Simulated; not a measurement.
The same path of ClH3Sn + H3Si (9 atoms, charge 0, multiplicity 2) was run twice with different band settings. Lost on the way: Sn1–Cl2. Made: Cl2–Si6.

Method: UKS PBE-D4/def2-SVP.

Relaxed end points:

```xyz
9
Properties=species:S:1:pos:R:3
Sn 0.000 0.000 -0.211
Cl 0.000 0.000 2.195
H 1.654 0.000 -0.702
H -0.826 1.432 -0.703
H -0.826 -1.432 -0.703
Si 0.000 0.000 5.369
H -0.774 -1.205 5.833
H 1.430 -0.068 5.833
H -0.657 1.272 5.833
```

```xyz
9
Properties=species:S:1:pos:R:3
Sn 0.001 0.000 -0.427
Cl 0.000 0.000 3.288
H 1.637 0.000 -1.027
H -0.818 1.418 -1.026
H -0.818 -1.418 -1.026
Si 0.000 0.000 5.376
H -0.767 -1.194 5.862
H 1.418 -0.067 5.862
H -0.651 1.261 5.862
```

Common settings: movable images 7; climbing image yes; optimiser quadratic models (default); start path through a guess of the saddle point; force threshold 0.03 eV/Å; iteration limit 60; end points relaxed.

| run | spring |
| --- | --- |
| 1 | 5.0 eV/Å² |
| 2 | 2.0 to 10.0 eV/Å², energy-weighted |

(1) What does each run give, and how far can it be trusted?

Results:

(1) Run 1: converged after 6 iterations, highest image 0.007 eV above the first end. The top lies less than 8 meV above the higher end, about what the thresholds resolve: that end is a shoulder or a very shallow well. A vibrational analysis at the climbing image gives one clearly imaginary mode, 93i cm⁻¹: a first-order saddle point.
Run 2: converged after 7 iterations, highest image 0.007 eV above the first end. The top lies less than 8 meV above the higher end, about what the thresholds resolve: that end is a shoulder or a very shallow well. Another band between the same ends (7 images) ends at a top of the same energy, where a vibrational analysis finds 1 clearly imaginary mode.

Wall time of the runs: PBE-D4/def2-SVP relaxation (2 runs, 9 atoms), 3.3 to 5.5 s each; PBE-D4/def2-SVP vibrational analysis, 27 s; PBE-D4/def2-SVP path search (2 runs, 9 atoms), 41 to 48 s each. They ran on 4 threads of Intel Xeon Platinum 8488C (Sapphire Rapids). Launch command: `dft run input.yaml --threads 4 --pin off --max-ram 5120MiB --backend cpu --events-out ev --progress --plain --runs-dir out`. The times give a sense of scale, and aren't a controlled comparison. The hosts were shared with other jobs. The program was a development build.
